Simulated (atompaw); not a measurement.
PBE PAW (atompaw) dataset for nickel (Ni), scalar-relativistic all-electron reference.

The input file (atompaw 4.2.0.5):

```
Ni 28
GGA-PBE scalarrelativistic loggrid 1500 logderivrange -11 5 401
4 4 3 0 0 0
4 0 1
4 1 0
3 2 8
0 0 0
c
c
v
v
c
v
v
v
2
1.40 1.30 1.10 1.20
n
n
y
0.2
n
custom polynom vanderbiltortho besselshape
3 1 ultrasoft
1.20
0.35
1.05
1.40
1.40
1.40
PWSCFOUT
UPFDX 0.0125d0 UPFXMIN -7.d0 UPFZMESH 28.d0
END
```

Command:

```bash
atompaw < Ni.input > Ni.log
```

Output (summary file):

```
[... start of the log left out ...]
   Valence                  :     -427.95740116563303

 PAW parameters:
       lmax =            2
         rc =    1.4009315310314361
        irc =         1015
   rc_shape =    1.3104968619043229
    rc_vloc =    1.0999143981657395
    rc_core =    1.2056165681042470
   Vloc: Non norm-conserving form with l= 3;e=   1.0000E+00
   Projector type: polynomial pseudization + Vanderbilt ortho.
   Bessel compensation charge shape zeroed at   1.3105E+00

 Number of basis functions     6
 No.   n  nodes  l      Energy         Cp coeff         Occ
  1    3    2    0   -0.8832201E+01  0.1523298E+00  0.2000000E+01
  2    4    3    0   -0.9690188E+00 -0.1305781E+01  0.1000000E+01
  3    3    1    1   -0.5917447E+01 -0.3395045E+00  0.6000000E+01
  4    4    2    1   -0.5573011E+00  0.4846008E+02  0.0000000E+00
  5    3    0    2   -0.1317430E+01 -0.2487620E+02  0.8000000E+01
  6  999    1    2    0.2000000E+00 -0.2365447E+00  0.0000000E+00

 Eigenvalues of overlap operator (in the basis of projectors):
    1       -1.31468794E-01
    2        6.68895117E-02
    3        1.27950327E+00
    4        2.29933693E+01
    5        1.06592590E+03
    6        3.28522464E+06

The overlap operator has at least one negative eigenvalue!
It might be not positive definite...
Program is stopping.
This probably means that your projectors are too similar
or that your PAW basis is incomplete.
Advice: try to change your input parameters (f.i. : reference energies).
```

The run stopped because the overlap operator built from these waves and projectors is not positive definite.

The run took about 3.8 s on one core of a shared server CPU.
